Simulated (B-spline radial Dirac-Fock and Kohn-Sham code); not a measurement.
**Magnetic form factor of the 4f shell of Bk⁴³⁺**

System: Bk⁴³⁺, [Kr] 4d10 4f8.

These are calculated numbers from a radial B-spline solver; the model is Dirac-Fock densities. ⟨j_K⟩ is the integral of the 4f radial density with the spherical Bessel function j_K(4πsr), s = sin θ/λ.

Hund's rules give S = 3, L = 3, J = 6 for 4f8, so g = 1.500, and the dipole approximation is F = ⟨j0⟩ + C₂⟨j2⟩ with C₂ = (2 − g)/g = 0.333.

```csv
s (Å⁻¹),⟨j0⟩,⟨j2⟩,⟨j4⟩,⟨j6⟩,F (dipole)
0,1.0000,0.0000,0.0000,0.0000,1.0000
0.04,0.9989,0.0005,0.0000,0.0000,0.9990
0.06,0.9975,0.0010,0.0000,0.0000,0.9978
0.07,0.9965,0.0014,0.0000,0.0000,0.9970
0.09,0.9943,0.0023,0.0000,0.0000,0.9950
0.11,0.9915,0.0034,0.0000,0.0000,0.9926
0.14,0.9862,0.0055,0.0000,0.0000,0.9880
0.18,0.9773,0.0090,0.0000,0.0000,0.9803
0.22,0.9662,0.0134,0.0001,0.0000,0.9707
0.28,0.9459,0.0214,0.0002,0.0000,0.9530
0.35,0.9167,0.0327,0.0004,0.0000,0.9276
0.43,0.8768,0.0480,0.0010,0.0000,0.8928
0.55,0.8061,0.0742,0.0025,0.0001,0.8308
0.68,0.7186,0.1051,0.0053,0.0002,0.7536
0.86,0.5875,0.1476,0.0121,0.0006,0.6367
1.08,0.4276,0.1915,0.0251,0.0020,0.4914
1.35,0.2550,0.2239,0.0469,0.0059,0.3297
```

Radial moments of the shell: ⟨r²⟩ = 0.09622, ⟨r⁴⟩ = 0.01485, ⟨r⁶⟩ = 0.003376 in powers of bohr.
